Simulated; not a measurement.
Results of a calculation; reference values are marked as such.
Species: neutral antimony. Configuration: [Kr] 4d10 5s1.75 5p3.25 (fractional occupations, a model configuration).

Level of theory: scalar-relativistic Kohn-Sham, SCAN, spin-polarised, spherical densities, finite nucleus; open shells are filled with parallel spins first (spin-orbit coupling, left out, can overturn this in heavy ions); meta-GGA in the generalised Kohn-Sham scheme; Fermi nuclear charge, rms radius 4.6802 fm (a radial shooting solver on a logarithmic mesh with Libxc functionals).

Energy parts (hartree):
part                        energy
total                  -6482.56442
kinetic                 6780.01253
electron-nucleus      -15677.09118
Hartree                 2585.71724
exchange-correlation    -171.20301

Orbitals (lengths in bohr, moments of r in powers of bohr):
| orbital | occ. | eigenvalue (hartree) | <r> |
|---|---|---|---|
| 1s up | 1 | -1115.688 | 0.02842 |
| 1s down | 1 | -1115.685 | 0.02842 |
| 2s up | 1 | -170.4011 | 0.1225 |
| 2s down | 1 | -170.4002 | 0.1225 |
| 2p up | 3 | -152.8408 | 0.1071 |
| 2p down | 3 | -152.8386 | 0.1071 |
| 3s up | 1 | -33.66742 | 0.3297 |
| 3s down | 1 | -33.66549 | 0.3297 |
| 3p up | 3 | -27.89370 | 0.3283 |
| 3p down | 3 | -27.89103 | 0.3283 |
| 3d up | 5 | -19.11733 | 0.3055 |
| 3d down | 5 | -19.11447 | 0.3055 |
| 4s up | 1 | -5.62436 | 0.7918 |
| 4s down | 1 | -5.61893 | 0.7923 |
| 4p up | 3 | -3.84862 | 0.8531 |
| 4p down | 3 | -3.84377 | 0.8527 |
| 4d up | 5 | -1.26775 | 1.035 |
| 4d down | 5 | -1.25485 | 1.025 |
| 5s up | 1 | -0.53051 | 2.243 |
| 5s down | 0.75 | -0.43346 | 2.221 |
| 5p up | 3 | -0.22017 | 2.822 |
| 5p down | 0.25 | -0.12643 | 2.958 |

The highest occupied level is 5p down at -3.440 eV. Summed over all electrons, <r^2> = 61.21 bohr^2, which gives a Langevin (diamagnetic) susceptibility term of -48.5 x 10^-6 cm^3/mol.

Run on one thread of a shared host, so times are rough (Arm Neoverse N1): 0.41 s of CPU time, 0.41 s wall, 20 iterations on 2437 mesh points.
